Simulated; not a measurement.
Reactions of `ClC(Cl)I`.

Program: an electronic-structure code. Geometries: PBE0-D4/def2-TZVP. ΔE: electronic, gas phase. CCSD(T)/CBS adds triple-zeta CCSD(T) − MP2 to the extrapolated MP2 energy (def2 sets, frozen cores). This one scheme is used for every species, atoms too. Open shells (•) are unrestricted, without spin–orbit coupling. Spin–orbit coupling would lower the free atoms: a little for C, Cl; strongly for I. Elements past krypton have def2 core potentials. Bonds to Br, I are less sure, by a few kJ/mol each and by 10 to 20 or more in all where they break to atoms, as the def2 sets lack core-valence functions. Scalar relativity is left out up to krypton. One conformer a species, not always the lowest.

```
                                reaction  HF/CBS(def2) (kcal/mol)  CCSD(T)/CBS(def2) (kcal/mol)
   `ClC(Cl)I` + CH₃OH → `COC(Cl)I` + HCl                     -7.6                          -5.9
     `ClC(Cl)I` + HBr → `ClC(Cl)Br` + HI                      0.5                           2.9
      `ClC(Cl)I` + H₂O → `OC(Cl)I` + HCl                     -7.3                          -2.8
`ClC(Cl)I` + SiH₄ → `[SiH3]C(Cl)Cl` + HI                    -16.6                         -12.8
           `ClC(Cl)I` → `Cl[CH]I`• + Cl•                     40.4                          77.5
       `ClC(Cl)I` → C• + 2 Cl• + H• + I•                    200.2                         323.0
          `ClC(Cl)I` + H₂ → `ClCI` + HCl                    -32.8                         -24.5
             `ClC(Cl)I` → `Cl[C]Cl` + HI                     54.7                          65.3
```

Largest T1 diagnostic: 0.020, for `Cl[C]Cl`.

Wall times of runs on species here (2 to 9 atoms): PBE0-D4/def2-TZVP relaxation (15 runs), 0.15 to 36 s each; PBE0-D4/def2-TZVP vibrational analysis (15 runs), 0.15 s to 2.7 min each. They ran on 2 to 4 threads of various AMD EPYC, Arm Neoverse and Intel Xeon processors (where recorded). Some hosts were shared, and the program was a development build.
